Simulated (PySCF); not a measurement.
sulfur difluoride (F₂S), singlet, at a GFN2-xTB geometry.

Input for PySCF:
```python
from pyscf import gto, scf, dft

mol = gto.Mole()
mol.atom = '''
    F    -1.22261386   -0.51635383   -0.00299560
    S    -0.00426607    0.57046599   -0.00656447
    F     1.23019799   -0.49780793    0.01466578
'''
mol.basis = '6-31g'
mol.verbose = 4
mol.build()

mf = dft.RKS(mol)
mf.xc = 'lda,vwn'
mf.kernel()
mf.analyze()
```

### Question
What dipole moment does SVWN5/6-31G (PySCF) give?

### Answer
1.58 D

### Question
Estimate the HOMO-LUMO gap that SVWN5/6-31G returns for this input.

### Answer
2.82 eV

### Question
Estimate the nuclear repulsion energy that SVWN5/6-31G returns for this input.

### Answer
110.8210 Eh

### Question
What number of basis functions does SVWN5/6-31G give?

### Answer
31
